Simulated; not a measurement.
Results of a calculation; reference values are marked as such.
Task: Coulomb parameter of the 3d shell of the zinc ion Zn3+ in the model configuration [Ar] 3d8 4s1, as a second difference U = [E(n + 0.25) + E(n - 0.25) - 2 E(n)] / (0.25)^2 with all orbitals relaxed. "Bare": the charge of the atom changes with n. "Screened": the 4s shell takes up the change at fixed total charge, which measures U(3d,3d) + U(4s,4s) - 2 U(3d,4s). Level of theory: scalar-relativistic Kohn-Sham, PBE, spin-unpolarised, spherical densities, point nucleus (a radial shooting solver on a logarithmic mesh with Libxc functionals). Estimate both.

Result: U(bare) = 22.538 eV, U(screened by 4s) = 5.996 eV, against the Slater integral F0(3d,3d) = 32.068 eV with frozen orbitals.

Time and hardware: 5 timed runs behind this took 0.09 to 0.1 s of wall time each (median 0.09 s), on one thread (processor not recorded).
